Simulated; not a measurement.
All-electron atom: Sr XII in [Ar] 3d9. All-electron calculation, scalar-relativistic Kohn-Sham, r2SCAN, spin-polarised, spherical densities, finite nucleus; open shells are filled with parallel spins first (spin-orbit coupling, left out, can overturn this in heavy ions); meta-GGA in the generalised Kohn-Sham scheme; Fermi nuclear charge, rms radius 4.224 fm. Program: a radial shooting solver on a logarithmic mesh with Libxc functionals.

Unscreened Slater integrals over Kohn-Sham orbitals (eV). They are taken over the spin-up orbitals.

\begin{tabular}{lr}
integral & value \\ \hline
F0(3d,3d) & 52.463 \\
F2(3d,3d) & 25.866 \\
F4(3d,3d) & 16.439 \\
F0(3d,3p) & 51.101 \\
F2(3d,3p) & 24.814 \\
G1(3d,3p) & 29.215 \\
G3(3d,3p) & 18.513 \\
F0(3d,3s) & 51.209 \\
G2(3d,3s) & 22.311 \\
F0(3p,3p) & 50.450 \\
F2(3p,3p) & 25.461 \\
F0(3p,3s) & 50.527 \\
G1(3p,3s) & 33.408 \\
F0(3s,3s) & 50.672 \\
\end{tabular}

Derived for the open shells (J is the average intra-shell exchange parameter used in DFT+U). 3d: Racah B = F2/49 - 5 F4/441 = 0.3415 eV, C = 35 F4/441 = 1.305 eV, C/B = 3.82, F4/F2 = 0.636, J = (F2 + F4)/14 = 3.022 eV.

The calculation behind this took 0.09 s of wall time on one thread (processor not recorded).
